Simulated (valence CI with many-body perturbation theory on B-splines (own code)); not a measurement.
**Forbidden lines of At35+**

Computed by relativistic CI+MBPT: four valence electrons over a frozen Dirac-Fock core [Kr] 4d10, a basis of 7 s, 7 p, 7 d, 7 f, 4 g, 2 h functions for each j, with the one-electron correlation potential Σ1 (screened to all orders), the two-electron term Σ2, the three-electron term Σ3, Breit, model QED; selected single and double excitations, second order for the rest, scaled by the run's own slope (own B-spline code, finite nucleus).

The last digits are not significant, and no measured levels were compared; by estimate large intervals hold to a few tenths of a per cent, small ones and those within an open d or f shell to about a per cent. Excitations out of the core, of the other parity, are not computed and may begin above about 213 eV (a cautious bound); beyond it only levels of the ground parity were kept, without lifetimes.

Lines 1 to 50 of 120 in falling wavelength, among levels below 213.01 eV, chosen from the decays that carry over 1 % of a level's rate. Wavelengths and rates use the calculated energies. Electric multipoles are in the length gauge, E1 and E2 with the static RPA response of the core. S is in atomic units (e²a₀⁴ for E2 and M2, e²a₀⁶ for E3), for M1 in squared Bohr magnetons. Weak lines are less certain than strong ones. Lines between different terms over intervals too small for the method are left out, as are lines whose strength nearly cancels. Where a level lies close to another of its J and parity, the split of strength between their lines is uncertain.

Levels are named by their leading jj configuration (3d3/2^4 stands for four electrons in 3d with j = 3/2), which in mixed levels can hold well under half, so a name can repeat and another be missing. Letters in brackets count levels of one name in rising energy.

```
λ vac (nm)                      Upper                      Lower  Type   A (s⁻¹)  S (a.u.)
      1284        (4f5/2^3 4f7/2) J=8        (4f5/2^3 4f7/2) J=7    M1  6.70e+00  8.95e+00
     907.5    (4f5/2^3 4f7/2) J=2 [b]    (4f5/2^3 4f7/2) J=3 [a]    M1  1.31e+01  1.81e+00
     825.5        (4f5/2^3 4f7/2) J=7    (4f5/2^3 4f7/2) J=6 [a]    M1  5.00e+01  1.56e+01
     817.7  (4f5/2^2 4f7/2^2) J=0 [a]  (4f5/2^2 4f7/2^2) J=1 [a]    M1  5.82e+01  1.18e+00
     739.9    (4f5/2^3 4f7/2) J=2 [a]    (4f5/2^3 4f7/2) J=1 [a]    M1  3.39e+01  2.55e+00
     686.1    (4f5/2^3 4f7/2) J=3 [a]    (4f5/2^3 4f7/2) J=4 [a]    M1  6.32e+01  5.29e+00
     475.8  (4f5/2^2 4f7/2^2) J=6 [b]  (4f5/2^2 4f7/2^2) J=5 [b]    M1  4.93e+01  2.56e+00
     474.0  (4f5/2^2 4f7/2^2) J=0 [a]    (4f5/2^3 4f7/2) J=1 [b]    M1  7.34e+01  2.90e-01
     459.7    (4f5/2^3 4f7/2) J=2 [b]    (4f5/2^3 4f7/2) J=1 [a]    M1  4.69e+01  8.44e-01
     409.1  (4f5/2^2 4f7/2^2) J=2 [c]    (4f5/2^3 4f7/2) J=1 [b]    M1  1.25e+02  1.59e+00
     391.4  (4f5/2^2 4f7/2^2) J=5 [c]  (4f5/2^2 4f7/2^2) J=4 [b]    M1  4.78e+02  1.17e+01
     373.2    (4f5/2^3 4f7/2) J=6 [a]    (4f5/2^3 4f7/2) J=5 [a]    M1  8.43e+02  2.11e+01
     358.9  (4f5/2^2 4f7/2^2) J=5 [a]  (4f5/2^2 4f7/2^2) J=4 [a]    M1  3.64e+02  6.86e+00
     350.2      (4f5/2^2 4f7/2^2) J=9  (4f5/2^2 4f7/2^2) J=8 [a]    M1  2.16e+02  6.55e+00
     347.6  (4f5/2^2 4f7/2^2) J=2 [d]    (4f5/2^3 4f7/2) J=1 [b]    M1  5.07e+02  3.95e+00
     342.8    (4f5/2^3 4f7/2) J=4 [a]    (4f5/2^3 4f7/2) J=5 [a]    M1  1.96e+02  2.63e+00
     328.5  (4f5/2^2 4f7/2^2) J=5 [b]  (4f5/2^2 4f7/2^2) J=4 [a]    M1  2.35e+02  3.40e+00
     304.2  (4f5/2^2 4f7/2^2) J=4 [a]    (4f5/2^3 4f7/2) J=3 [b]    M1  7.88e+02  7.40e+00
     278.9              (4f5/2^4) J=0    (4f5/2^3 4f7/2) J=1 [a]    M1  1.01e+00  8.15e-04
     278.9  (4f5/2^2 4f7/2^2) J=5 [a]  (4f5/2^2 4f7/2^2) J=6 [a]    M1  8.10e+01  7.17e-01
     262.8    (4f5/2^3 4f7/2) J=1 [a]              (4f5/2^4) J=2    M1  1.52e+03  3.06e+00
     262.7  (4f5/2^2 4f7/2^2) J=8 [b]  (4f5/2^2 4f7/2^2) J=7 [a]    M1  5.66e+02  6.47e+00
     262.4  (4f5/2^2 4f7/2^2) J=3 [b]  (4f5/2^2 4f7/2^2) J=4 [a]    M1  1.98e+02  9.30e-01
     260.2  (4f5/2^2 4f7/2^2) J=5 [b]  (4f5/2^2 4f7/2^2) J=6 [a]    M1  8.03e+01  5.77e-01
     254.5    (4f5/2^3 4f7/2) J=1 [b]              (4f5/2^4) J=0    M1  1.91e+03  3.51e+00
     252.6    (4f5/2^3 4f7/2) J=5 [b]    (4f5/2^3 4f7/2) J=4 [a]    M1  8.36e+02  5.50e+00
     251.1  (4f5/2^2 4f7/2^2) J=4 [a]    (4f5/2^3 4f7/2) J=3 [a]    M1  6.22e+02  3.29e+00
     240.4    (4f5/2^3 4f7/2) J=4 [b]    (4f5/2^3 4f7/2) J=5 [b]    M1  2.72e+02  1.26e+00
     238.3    (4f5/2^3 4f7/2) J=5 [b]    (4f5/2^3 4f7/2) J=6 [a]    M1  1.89e+02  1.05e+00
     238.3              (4f5/2^4) J=2              (4f5/2^4) J=4    E2  3.31e-02  1.13e-02
     221.0  (4f5/2^2 4f7/2^2) J=5 [b]    (4f5/2^3 4f7/2) J=5 [b]    M1  1.60e+03  7.04e+00
     217.4  (4f5/2^2 4f7/2^2) J=4 [c]  (4f5/2^2 4f7/2^2) J=4 [a]    M1  4.00e+02  1.37e+00
     212.8    (4f5/2^3 4f7/2) J=5 [a]              (4f5/2^4) J=4    M1  4.73e+03  1.86e+01
     210.7  (4f5/2^2 4f7/2^2) J=7 [a]        (4f5/2^3 4f7/2) J=7    M1  1.94e+03  1.01e+01
     207.6  (4f5/2^2 4f7/2^2) J=1 [a]              (4f5/2^4) J=0    M1  9.53e+01  9.49e-02
     205.0    (4f5/2^3 4f7/2) J=3 [a]              (4f5/2^4) J=2    M1  7.70e+02  1.72e+00
     205.0  (4f5/2^2 4f7/2^2) J=6 [a]    (4f5/2^3 4f7/2) J=6 [a]    M1  1.04e+03  4.33e+00
     204.9  (4f5/2^2 4f7/2^2) J=8 [a]        (4f5/2^3 4f7/2) J=8    M1  2.99e+03  1.62e+01
     194.7    (4f5/2^3 4f7/2) J=6 [b]    (4f5/2^3 4f7/2) J=5 [b]    M1  5.46e+02  1.95e+00
     193.9    (4f5/2^3 4f7/2) J=2 [a]              (4f5/2^4) J=2    M1  1.90e+03  2.56e+00
     189.9  (4f5/2^2 4f7/2^2) J=2 [a]    (4f5/2^3 4f7/2) J=2 [b]    M1  7.76e+02  9.85e-01
     188.7  (4f5/2^2 4f7/2^2) J=4 [b]    (4f5/2^3 4f7/2) J=3 [b]    M1  2.42e+03  5.42e+00
     187.3    (4f5/2^3 4f7/2) J=1 [b]    (4f5/2^3 4f7/2) J=2 [b]    M1  3.05e+02  2.23e-01
     183.8  (4f5/2^2 4f7/2^2) J=4 [a]    (4f5/2^3 4f7/2) J=4 [a]    M1  8.82e+02  1.83e+00
     183.0  (4f5/2^2 4f7/2^2) J=3 [a]    (4f5/2^3 4f7/2) J=2 [b]    M1  3.04e+02  4.84e-01
     179.4    (4f5/2^3 4f7/2) J=3 [b]              (4f5/2^4) J=2    M1  4.39e+03  6.58e+00
     176.7  (4f5/2^2 4f7/2^2) J=8 [a]        (4f5/2^3 4f7/2) J=7    M1  1.57e+03  5.45e+00
     176.3  (4f5/2^2 4f7/2^2) J=2 [a]    (4f5/2^3 4f7/2) J=3 [b]    M1  1.45e+03  1.47e+00
     168.2  (4f5/2^2 4f7/2^2) J=2 [b]    (4f5/2^3 4f7/2) J=2 [b]    M1  3.50e+03  3.09e+00
     168.2  (4f5/2^2 4f7/2^2) J=6 [b]  (4f5/2^2 4f7/2^2) J=6 [a]    M1  5.73e+02  1.31e+00
```

The run behind this needed 3.6 min of wall time on one thread of Intel Xeon at 2.3 GHz. The host was shared, so the time is rough.
